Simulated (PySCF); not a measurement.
Isomers of C3H14OSi3. Computed with PBE0-D3(BJ)/def2-SVP geometry optimisation, gas phase (PySCF 2.14.0). One conformer each; no zero-point energy, no entropy. No frequencies were run at this level. Point groups hold within 0.08 Å.

Question: Order them by energy at this level, lowest first, and give relative energies in kcal/mol.
A. `[CH3:1][CH:2]([CH3:3])[O:4][SiH2:5][SiH2:6][SiH3:7]` with C1–C2–O4–Si5 85°, C2–O4–Si5–Si6 179°, O4–Si5–Si6–Si7 21°
B. `[CH3:1][CH:2]([CH3:3])[O:4][SiH:5]([SiH3:6])[SiH3:7]` with C1–C2–O4–Si5 101°, C2–O4–Si5–Si6 -176°
C. `[CH3:1][CH2:2][CH2:3][SiH2:4][O:5][SiH2:6][SiH3:7]` with C1–C2–C3–Si4 62°, C2–C3–Si4–O5 168°, C3–Si4–O5–Si6 0°, Si4–O5–Si6–Si7 -51°
D. `[CH3:1][CH2:2][Si@@H:3]([CH3:4])[O:5][SiH2:6][SiH3:7]` with C1–C2–Si3–C4 62°, C2–Si3–O5–Si6 -108°, Si3–O5–Si6–Si7 -166°

Answer: D (0.0), C (10.7), A (38.5), B (40.6).

As drawn, the lowest has an Si–C bond, which the highest lacks. Neighbours under 2.5 kcal/mol apart (CC(C)O[SiH2][SiH2][SiH3] and CC(C)O[SiH]([SiH3])[SiH3]) can change places with a better method, another conformer or zero-point energy.

```tsv
SMILES	E (Eh)	E rel (kcal/mol)	dipole (D)	point group	A, B, C (MHz)
CC[Si@@H](C)O[SiH2][SiH3]	-1065.53353	0.0	1.37	C1	3069, 550.9, 503.4
CCC[SiH2]O[SiH2][SiH3]	-1065.51652	10.7	1.21	C1	2393, 619.9, 524.8
CC(C)O[SiH2][SiH2][SiH3]	-1065.47221	38.5	1.43	C1	1936, 771.9, 633.4
CC(C)O[SiH]([SiH3])[SiH3]	-1065.46890	40.6	1.22	C1	1622, 875.6, 636.9
```

How do the relative energies change in single points at KT3/pcSseg-1 (no added dispersion term) on the same geometries?

| SMILES | PBE0-D3(BJ)/def2-SVP (kcal/mol) | KT3/pcSseg-1 (kcal/mol) | shift |
| --- | --- | --- | --- |
| CC[Si@@H](C)O[SiH2][SiH3] | 0.0 | 0.0 | 0.0 |
| CCC[SiH2]O[SiH2][SiH3] | 10.7 | 12.0 | +1.3 |
| CC(C)O[SiH2][SiH2][SiH3] | 38.5 | 39.5 | +1.0 |
| CC(C)O[SiH]([SiH3])[SiH3] | 40.6 | 41.3 | +0.7 |

Each column counts from its own lowest isomer. The order is unchanged; the largest shift is 1.3 kcal/mol.

Wall-clock times with 21 atoms in the input: KT3/pcSseg-1 NMR shielding (4 runs), 46 to 83 s each; PBE0-D3(BJ)/def2-SVP geometry optimisation (4 runs), 3.8 to 5.8 min each. They ran on one thread of various Arm Neoverse and Intel Xeon processors. This isn't a like-for-like benchmark. The hosts were shared with other jobs, which can slow a run.
